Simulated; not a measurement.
Coulomb parameter of the 5f shell of the uranium ion U2+ in the model configuration [Rn] 5f3 7s1, as a second difference U = [E(n + 0.5) + E(n - 0.5) - 2 E(n)] / (0.5)^2 with all orbitals relaxed. "Bare": the charge of the atom changes with n. "Screened": the 7s shell takes up the change at fixed total charge, which measures U(5f,5f) + U(7s,7s) - 2 U(5f,7s). Calculated with a radial shooting solver on a logarithmic mesh with Libxc functionals: scalar-relativistic Kohn-Sham, r2SCAN, spin-unpolarised, spherical densities, finite nucleus; meta-GGA in the generalised Kohn-Sham scheme; Fermi nuclear charge, rms radius 5.8571 fm. Estimate both.

Answer. U(bare) = 12.349 eV, U(screened by 7s) = 2.921 eV, against the Slater integral F0(5f,5f) = 17.360 eV with frozen orbitals.

Cost: 5 timed runs behind this took 0.2 to 0.23 s of wall time each (median 0.21 s), on one thread of Arm Neoverse N1. The hosts were shared with other jobs.
